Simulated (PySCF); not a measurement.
Bonds: Al1-C2, Al1-C3, Al1-O4, Al1-O10, O4-C5, O4-Al7, C5-C6, Al7-C8, Al7-C9, Al7-O10, O10-C11, C11-C12. C2 carries H13, H14, H15; C3 carries H16, H17, H18; C5 carries H19, H20; C6 carries H21, H22, H23; C8 carries H24, H25, H26; C9 carries H27, H28, H29; C11 carries H30, H31; C12 carries H32, H33, H34.

[PySCF: GIAO B3LYP/pcSseg-1 (pcSseg-2 on Al) shieldings; coordinates at the PBE0-D3(BJ)/def2-SVP level; averaged over atoms made equivalent by symmetry, fast rotation or ring inversion; one computed conformer; no relativistic terms; no solvent]

Scale: ¹³C (σ = 179.24 ppm), ¹H (σ = 31.38 ppm) vs TMS; ²⁷Al (σ = 571.15 ppm) vs [Al(H2O)6]3+; ¹⁷O (σ = 334.04 ppm) vs H2O (reference shieldings calculated alike).

```
                                          atoms  nucleus  count  δ (ppm)
                                    C2/C3/C8/C9      ¹³C      4    -12.5
                                H19/H20/H30/H31       ¹H      4     3.70
                                         C5/C11      ¹³C      2     60.9
                                         O4/O10      ¹⁷O      2     67.4
                                        Al1/Al7     ²⁷Al      2    176.8
H13/H14/H15/H16/H17/H18/H24/H25/H26/H27/H28/H29       ¹H     12        ?
                                         C6/C12      ¹³C      2        ?
                        H21/H22/H23/H32/H33/H34       ¹H      6     1.26
```

Complete the table.

Answers


- C6/C12: 21.0 ppm, carbon bonded to C, 3 H
- H13/H14/H15/H16/H17/H18/H24/H25/H26/H27/H28/H29: -0.69 ppm, hydrogen on a carbon bonded to Al

Shifts are as computed, not scaled to solution data. Of 1328 compounds with measured shifts, 309 miss one by over three times the rms of a fit or turn the order of signals round; such compounds aren't used in these exercises. Signals without a measured value on file couldn't be tested in this way. Experimental scales use liquid or dissolved standards, which lie at an offset from isolated H2O (liquid H2O: subtract about 36 ppm).

The B3LYP/pcSseg-1 Al:pcSseg-2 NMR shielding run behind this (34 atoms in its input) took 61 s of wall time on 2 threads of Intel Xeon 6975P-C, with a peak memory of 2.8 GiB. The host was shared with other jobs.
